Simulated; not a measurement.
Values are calculated unless marked as measured or tabulated.
All-electron atom: Sb I in [Kr] 4d10 5s2 5p3. Level of theory: scalar-relativistic Kohn-Sham, PW91, spin-polarised, spherical densities, finite nucleus; open shells are filled with parallel spins first (spin-orbit coupling, left out, can overturn this in heavy ions); Fermi nuclear charge, rms radius 4.6802 fm (a radial shooting solver on a logarithmic mesh with Libxc functionals).

Radial electron density D(r) = 4 pi r^2 rho(r):

```
   r/bohr * D(r) (the largest magnitude, 84.4, reaches the edge; | marks zero)
0.0009876 |*
 0.001141 |*
 0.001328 | *
 0.001533 | *
 0.001771 |  *
 0.002062 |   *
 0.002381 |    *
  0.00275 |     *
 0.003201 |       *
 0.003697 |        *
  0.00427 |           *
 0.004971 |             *
  0.00574 |                *
  0.00663 |                    *
 0.007718 |                        *
 0.008913 |                           *
  0.01029 |                               *
  0.01198 |                                   *
  0.01384 |                                      *
  0.01598 |                                         *
  0.01861 |                                          *
  0.02149 |                                          *
  0.02482 |                                         *
  0.02889 |                                       *
  0.03337 |                                     *
  0.03853 |                                    *
  0.04486 |                                     *
  0.05181 |                                        *
  0.05983 |                                             *
  0.06965 |                                                  *
  0.08044 |                                                      *
   0.0929 |                                                      *
   0.1082 |                                                   *
   0.1249 |                                             *
   0.1442 |                                        *
   0.1679 |                                     *
   0.1939 |                                       *
    0.224 |                                           *
   0.2607 |                                             *
   0.3011 |                                         *
   0.3478 |                                 *
   0.4049 |                       *
   0.4676 |                *
     0.54 |             *
   0.6286 |              *
    0.726 |               *
   0.8384 |               *
   0.9761 |            *
    1.127 |        *
    1.302 |     *
    1.516 |   *
     1.75 |  *
    2.021 | *
    2.353 | *
    2.718 |*
    3.139 |*
    3.654 |*
     4.22 *
    4.873 *
    5.673 *
    6.552 *
    7.567 *
    8.809 *
    10.17 *
```

D(r) has 4 maxima, at r = 0.0200, 0.0878, 0.257, 0.750 bohr, and minima at 0.0388, 0.168, 0.549 bohr, inside which lie 1.98, 11.16, 28.98 electrons.

Time and hardware: the calculation behind this took 0.38 s (wall time) on one thread (processor not recorded).
